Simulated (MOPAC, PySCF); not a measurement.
Isomers of C3H4O. Gas-phase values, no solvent. One relaxed conformer stands for each flexible species; it need not be the lowest. Strings in code marks are SMILES.

Quantity: electronic energy of isomers of C3H4O relative to `CC=C=O`, in kcal/mol. Semi-empirical values (MOPAC) are differences of heats of formation.

Level 1: PBE/6-31G* // B3LYP-D3(BJ)/def2-TZVP (PySCF)
Level 2: frozen-core MP2/6-31G* // B3LYP-D3(BJ)/def2-TZVP (PySCF)
Level 3: PM6 // B3LYP-D3(BJ)/def2-TZVP (MOPAC)
Level 4: PM7 // B3LYP-D3(BJ)/def2-TZVP (MOPAC)

| species | level 1 | level 2 | level 3 | level 4 |
|---|---|---|---|---|
| `C=C=CO` | 32.8 | 35.6 | 26.6 | 27.4 |
| `C#CCO` | 41.6 | 33.6 | 30.5 | 33.5 |
| `C#COC` | 48.3 | 44.7 | 47.3 | 50.1 |
